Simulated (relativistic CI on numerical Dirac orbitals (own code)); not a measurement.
**Ac VIII: what numerical and physical settings do to a radial Dirac CI calculation**

Reference input:

```
atom Ac  Z=89  charge=7  electrons=82
nucleus A=227  rms_radius_fm=5.6697
hamiltonian dirac-coulomb  breit=on  qed=on  c_scale=1
orbitals kli  potential=per-configuration
slater_scale 1
correlation none
mixing on
grid step=0.0125 r_max=32.4
scf mixing=0.4 start=green max_iterations=150 tolerance=2e-08 node_fill=0.05
configurations
  [Xe] 4f14 5d10 6s2 6p2
end
```

Computed lowest total energy -25695.53784 Ha, first excitation 61346.2 cm⁻¹, 11 SCF steps. Runs with settings changed; * marks those that are bad on purpose (the QED terms keep the true α when c is scaled):

| Changed | Outcome | Lowest level | ΔE (Ha) | First excitation (cm⁻¹) | SCF steps | Message |
| --- | --- | --- | --- | --- | --- | --- |
| start potential bare, nuclear radius 7.3707 fm | converged | 6p2 3P_0 | 5.91 | 61318.1 | 17 |  |
| end of the grid at 16.2 bohr, speed of light × 0.8 | converged | 6p2 3P_0 | -1750 | 134551.5 | 12 |  |
| QED terms off | converged | 6p2 3P_0 | -23.3 | 61320.6 | 11 |  |
| node fill of the KLI weights 5 * | converged | 6p2 3P_0 | 0.98 | 66453.7 | 12 |  |
| configuration list: no such shell * | refused |  |  |  | 0 | configuration [Xe] 4f14 5d10 6s2 2d2: l must be smaller than n |
